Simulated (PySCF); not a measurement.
A PySCF script (with the pyscf-properties extension) for the NMR shieldings of `CC[SiH2]C[SiH2]O`, C₃H₁₂OSi₂, on a GFN2-xTB geometry:

```python
import basis_set_exchange as bse
import numpy as np
from pyscf import gto, dft
from pyscf.prop import nmr

atoms = """
C    -1.811819    0.976611    0.456651
C    -1.607545   -0.034518   -0.666697
Si   -0.431735   -1.459785   -0.200276
C     1.274976   -0.788381    0.300628
Si    2.199941    0.229954   -1.014691
O     1.301897    1.452265   -1.603231
H    -2.479443    1.780045    0.146238
H    -2.247875    0.494140    1.329101
H    -0.865140    1.421588    0.758714
H    -1.223592    0.480493   -1.548128
H    -2.578729   -0.443103   -0.950078
H    -1.013813   -2.194419    0.936691
H    -0.308006   -2.367483   -1.347161
H     1.902980   -1.632906    0.580412
H     1.168691   -0.191224    1.208384
H     3.420992    0.773436   -0.404037
H     2.474279   -0.532938   -2.224205
H     0.815182    2.042541   -1.034734
"""
names = dict.fromkeys(["C", "Si", "O", "H"], "pcSseg-1")
basis = {el: gto.basis.parse(bse.get_basis(n, elements=[el], fmt="nwchem")) for el, n in names.items()}
mol = gto.M(atom=atoms, basis=basis, charge=0, verbose=0)
mf = dft.RKS(mol, xc="PBE0")
mf.grids.level = 2
mf.grids.alignment = dft.numint.BLKSIZE   # the property module wants whole blocks of grid points
mf.conv_tol = 1e-9
mf.kernel()

calc = nmr.RKS(mf)   # GIAO
C = mf.mo_coeff
Co = C[:, mf.mo_occ > 0]
resp = mf.gen_response(singlet=True, hermi=2)
def vind(x):   # induced exchange potential for any number of trial vectors
    d = np.einsum("pi,xij,qj->xpq", C, 2 * x.reshape(-1, C.shape[1], Co.shape[1]), Co, optimize=True)
    return np.einsum("xpq,pi,qj->xij", resp(d - d.transpose(0, 2, 1)), C, Co, optimize=True).ravel()
mo1, _ = nmr.rhf.solve_mo1(calc, with_cphf=vind)
sigma = calc.kernel(mo1)
for i, s in enumerate(sigma):   # ppm
    print("%2d %-2s %9.2f" % (i, mol.atom_pure_symbol(i), np.trace(s) / 3))
```

Q: What does it print?

A: 
```
 0 C     175.42
 1 C     179.89
 2 Si    387.74
 3 C     190.98
 4 Si    364.60
 5 O     311.85
 6 H      30.22
 7 H      30.68
 8 H      31.07
 9 H      30.61
10 H      31.00
11 H      27.41
12 H      27.31
13 H      32.25
14 H      31.42
15 H      26.25
16 H      26.80
17 H      30.93
```

These numbers come from an equivalent density-fitted implementation of the same equations, which agrees with the script to about 0.01 ppm for H and up to a few tenths of a ppm for heavy atoms, so last digits may differ.

Q: Turn these shieldings into chemical shifts. Scale: TMS for ¹³C (186.93 ppm), ²⁹Si (349.16 ppm), ¹H (31.72 ppm); ¹⁷O (336.08 ppm) vs H2O (reference shieldings calculated alike).

A: Averaging equivalent atoms: C 0: 11.5; C 1: 7.0; C 3: -4.1; Si 4: -15.4; Si 2: -38.6; O 5: 24.2; H 15/16: 5.19; H 11/12: 4.36; H 6/7/8: 1.06; H 9/10: 0.91; H 17: 0.79; H 13/14: -0.12 ppm. Experimental scales use liquid or dissolved standards, which lie at an offset from isolated H2O (liquid H2O: subtract about 36 ppm).

Size and cost of the density-fitted run: 176 basis functions, 58 s wall time on 1 thread of an Arm Neoverse N1, shared host; peak memory 0.81 GiB.
